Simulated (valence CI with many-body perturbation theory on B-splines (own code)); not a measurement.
Mc¹¹⁺: E2, M1 decay

Level of theory: configuration interaction combined with many-body perturbation theory (CI+MBPT): four valence electrons over a frozen Dirac-Fock core [Rn] 5f14, radial functions for each j: 7 s, 7 p, 8 d, 6 f, 4 g, 1 h, with the one-electron correlation potential Σ1 (screened to all orders), the two-electron term Σ2, the three-electron term Σ3, Breit, model QED; selected single and double excitations, second order for the rest, scaled by the run's own slope (own B-spline code, finite nucleus).

No measured levels were compared; by estimate terms of the open shell hold to 2 to 4 % of their energy, and close levels can change places. Excitations out of the core, of the other parity, are not computed and may begin above about 44.4 eV (a cautious bound); beyond it only levels of the ground parity were kept, without lifetimes. The start configuration was taken from a lighter ion of the sequence.

Lines 51 to 100 of 120 in falling wavelength, among levels below 44.424 eV, chosen from the decays that carry over 1 % of a level's rate. Wavelengths and rates use the calculated energies, so an error of 2000 cm⁻¹ moves a line at 1834 Å by 3.7 % and its rate by three times that or more. Electric multipoles are in the length gauge, E1 and E2 with the static RPA response of the core. Weak lines are less certain than strong ones. Lines between different terms over intervals too small for the method are left out, as are lines whose strength nearly cancels.

Levels are named by their leading jj configuration (3d3/2^4 stands for four electrons in 3d with j = 3/2), which in mixed levels can hold well under half, so a name can repeat and another be missing. Letters in brackets count levels of one name in rising energy.

```csv
λ vac (Å),Upper,Lower,Type,A (s⁻¹),Branch %
1834,(6d3/2^2 6d5/2^2) J=6,(6d3/2^3 6d5/2) J=4,E2,1.89e+00,75.7
1828,(6d3/2^2 6d5/2^2) J=4 [b],(6d3/2^3 6d5/2) J=3,M1,4.93e+02,89.7
1820,(6d3/2 6d5/2^3) J=2 [a],(6d3/2^2 6d5/2^2) J=3 [b],M1,1.45e+03,27.7
1815,(6d3/2 6d5/2^3) J=4 [b],(6d3/2^2 6d5/2^2) J=4 [c],M1,1.02e+03,23.9
1812,(6d3/2^2 6d5/2^2) J=2 [a],(6d3/2^3 6d5/2) J=1,M1,3.42e+03,82.1
1804,(6d3/2 6d5/2^3) J=4 [a],(6d3/2^2 6d5/2^2) J=4 [a],M1,3.85e+03,69.5
1789,(6d3/2 6d5/2^3) J=5,(6d3/2^2 6d5/2^2) J=5,M1,8.54e+02,27.8
1763,(6d3/2 6d5/2^3) J=3 [b],(6d3/2^2 6d5/2^2) J=4 [b],M1,4.91e+02,12.9
1756,(6d3/2 6d5/2^3) J=1 [b],(6d3/2^2 6d5/2^2) J=2 [c],M1,1.28e+03,25.6
1746,(6d3/2 6d5/2^3) J=3 [b],(6d3/2^2 6d5/2^2) J=2 [b],M1,6.81e+02,17.9
1732,(6d3/2^2 6d5/2^2) J=3 [b],(6d3/2^3 6d5/2) J=2,M1,6.01e+01,3.5
1732,(6d3/2^2 6d5/2^2) J=3 [b],(6d3/2^3 6d5/2) J=4,M1,1.31e+03,76.7
1730,(6d3/2 6d5/2^3) J=6,(6d3/2^2 6d5/2^2) J=5,M1,1.49e+03,55.2
1726,(6d3/2 6d5/2^3) J=3 [c],(6d3/2^2 6d5/2^2) J=2 [c],M1,9.90e+02,29.5
1721,(6d3/2 6d5/2^3) J=3 [b],(6d3/2^2 6d5/2^2) J=3 [b],M1,1.43e+03,37.6
1712,(6d3/2^3 6d5/2) J=2,(6d3/2^4) J=0,E2,1.16e+01,15.9
1710,(6d3/2 6d5/2^3) J=3 [a],(6d3/2^2 6d5/2^2) J=2 [a],M1,3.59e+03,56.5
1708,(6d3/2^2 6d5/2^2) J=2 [b],(6d3/2^3 6d5/2) J=2,M1,5.02e+02,66.3
1708,(6d3/2^2 6d5/2^2) J=2 [b],(6d3/2^3 6d5/2) J=2,E2,7.65e+00,1.0
1692,(6d3/2^2 6d5/2^2) J=4 [b],(6d3/2^3 6d5/2) J=2,E2,5.55e+00,1.0
1692,(6d3/2^2 6d5/2^2) J=4 [b],(6d3/2^3 6d5/2) J=4,M1,1.94e+01,3.5
1654,(6d3/2 6d5/2^3) J=2 [a],(6d3/2^2 6d5/2^2) J=1,M1,6.98e+02,13.3
1591,(6d3/2 6d5/2^3) J=5,(6d3/2^2 6d5/2^2) J=4 [a],M1,4.95e+02,16.1
1591,(6d3/2 6d5/2^3) J=2 [b],(6d3/2^2 6d5/2^2) J=2 [c],M1,1.45e+03,37.0
1575,(6d3/2 6d5/2^3) J=1 [a],(6d3/2^2 6d5/2^2) J=2 [a],M1,3.07e+03,38.4
1554,(6d3/2 6d5/2^3) J=1 [a],(6d3/2^2 6d5/2^2) J=0 [a],M1,2.91e+03,36.4
1473,(6d3/2^2 6d5/2^2) J=2 [c],(6d3/2^3 6d5/2) J=3,M1,2.66e+03,71.4
1464,(6d3/2 6d5/2^3) J=2 [a],(6d3/2^2 6d5/2^2) J=3 [a],M1,1.41e+03,27.0
1415,(6d3/2 6d5/2^3) J=1 [b],(6d3/2^2 6d5/2^2) J=2 [b],M1,1.15e+02,2.3
1406,(6d3/2 6d5/2^3) J=3 [c],(6d3/2^2 6d5/2^2) J=4 [b],M1,1.13e+02,3.4
1400,(6d3/2 6d5/2^3) J=3 [b],(6d3/2^2 6d5/2^2) J=3 [a],M1,3.85e+02,10.1
1383,(6d3/2^2 6d5/2^2) J=2 [c],(6d3/2^3 6d5/2) J=2,M1,9.28e+02,24.9
1383,(6d3/2 6d5/2^3) J=2 [a],(6d3/2^2 6d5/2^2) J=2 [a],M1,6.05e+01,1.2
1378,(6d3/2 6d5/2^3) J=3 [b],(6d3/2^2 6d5/2^2) J=4 [a],M1,5.13e+02,13.5
1372,(6d3/2^2 6d5/2^2) J=4 [c],(6d3/2^3 6d5/2) J=3,M1,9.46e+02,80.5
1363,(6d3/2^2 6d5/2^2) J=2 [b],(6d3/2^3 6d5/2) J=1,M1,1.71e+02,22.6
1340,(6d3/2 6d5/2^3) J=0,(6d3/2^2 6d5/2^2) J=1,M1,2.50e+03,91.6
1340,(6d3/2 6d5/2^3) J=4 [b],(6d3/2^2 6d5/2^2) J=3 [b],M1,1.09e+03,25.6
1326,(6d3/2 6d5/2^3) J=3 [b],(6d3/2^2 6d5/2^2) J=2 [a],M1,1.01e+02,2.7
1315,(6d3/2 6d5/2^3) J=2 [b],(6d3/2^2 6d5/2^2) J=4 [b],E2,7.56e+01,1.9
1306,(6d3/2 6d5/2^3) J=2 [b],(6d3/2^2 6d5/2^2) J=2 [b],M1,8.36e+01,2.1
1298,(6d3/2 6d5/2^3) J=1 [b],(6d3/2^2 6d5/2^2) J=1,M1,6.27e+02,12.5
1294,(6d3/2^2 6d5/2^2) J=4 [c],(6d3/2^3 6d5/2) J=4,E2,2.04e+01,1.7
1292,(6d3/2 6d5/2^3) J=2 [b],(6d3/2^2 6d5/2^2) J=3 [b],M1,3.43e+02,8.8
1217,(6d3/2 6d5/2^3) J=4 [b],(6d3/2^2 6d5/2^2) J=5,M1,1.43e+03,33.6
1206,(6d3/2 6d5/2^3) J=2 [b],(6d3/2^2 6d5/2^2) J=1,M1,7.40e+02,18.9
1186,(6d3/2^2 6d5/2^2) J=2 [d],(6d3/2^3 6d5/2) J=3,E2,4.43e+01,8.9
1186,(6d3/2^2 6d5/2^2) J=2 [d],(6d3/2^3 6d5/2) J=3,M1,3.25e+01,6.6
1165,(6d3/2 6d5/2^3) J=3 [c],(6d3/2^2 6d5/2^2) J=3 [a],M1,3.32e+02,9.9
1137,(6d3/2 6d5/2^3) J=4 [b],(6d3/2^2 6d5/2^2) J=3 [a],M1,1.01e+02,2.4
```

Timing: the calculation behind this took 12 min of wall time on one thread of Intel Xeon at 2.3 GHz. The host was shared, so the time is rough.
